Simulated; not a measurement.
Trial structure: Tert-butanol (intended: SMILES CC(C)(C)O), torsions set: C1-C2-C3-H9 = 180 deg, C1-C2-C4-H12 = -60 deg.

```xyz
15

C     -0.1633    -1.3718    -0.4277
C     -0.1046     0.0095     0.2371
C     -0.6156     1.0786    -0.7366
C      1.3246     0.3270     0.6764
O     -0.8875     0.0137     1.4213
H      0.4758    -1.3975    -1.3060
H      0.1703    -2.1338     0.2726
H     -1.1820    -1.6056    -0.7337
H     -0.5745     2.0588    -0.2664
H     -0.0077     1.0941    -1.6367
H     -1.6482     0.8749    -1.0201
H      1.6779    -0.4129     1.3882
H      1.3549     1.3117     1.1348
H      1.9809     0.3341    -0.1898
H     -1.8015    -0.1811     1.1870
```
Charge 0, spin multiplicity 1.

### Question
What does the optimisation end at, by PBE-D3(BJ)/def2-TZVP, restricted?

### Answer
After 6 energy evaluations the energy has fallen by 0.89 kcal/mol and the intended bonds are there. The end point (Cs): minimum. The set torsions now read 178, -58°.

Final geometry:
```xyz
15

C     -0.1645    -1.3773    -0.4241
C     -0.0950     0.0109     0.2204
C     -0.6166     1.0838    -0.7409
C      1.3273     0.3304     0.6727
O     -0.8819     0.0226     1.4341
H      0.4632    -1.4317    -1.3260
H      0.1765    -2.1427     0.2866
H     -1.1979    -1.6164    -0.7216
H     -0.5965     2.0696    -0.2560
H     -0.0082     1.1309    -1.6564
H     -1.6542     0.8661    -1.0403
H      1.6767    -0.4263     1.3887
H      1.3573     1.3120     1.1654
H      2.0137     0.3463    -0.1852
H     -1.8005    -0.1787     1.1829
```

Bonds are judged by distance (1.2 times the sum of covalent radii, 1.32 for bridging hydrogen, 1.5 where pieces are held stiffly; atoms across a flat four-ring of two O, N, S or halogen bridges, and doubly bridged s-block atoms, are not joined).
